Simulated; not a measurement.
The copernicium ion Cn11+ is in [Rn] 5f14 6d1. Method: scalar-relativistic Kohn-Sham, PBE, spin-polarised, spherical densities, finite nucleus; Fermi nuclear charge, rms radius of each element as measured or else 0.836 A^(1/3) + 0.57 fm; computed with a radial shooting solver on a logarithmic mesh with Libxc functionals. Open shells are filled with parallel spins first. One electron is removed from 6p, 5f, 6s, 6d in turn, with full relaxation. Which removal costs least, and what does each cost?

Answer. 6d 167.43 eV; 6p 232.79 eV; 5f 256.66 eV; 6s 314.39 eV. The 6d electron leaves first.

Timing: 5 timed runs behind this took 0.31 to 0.34 s of wall time each (median 0.33 s), on one thread (processor not recorded).
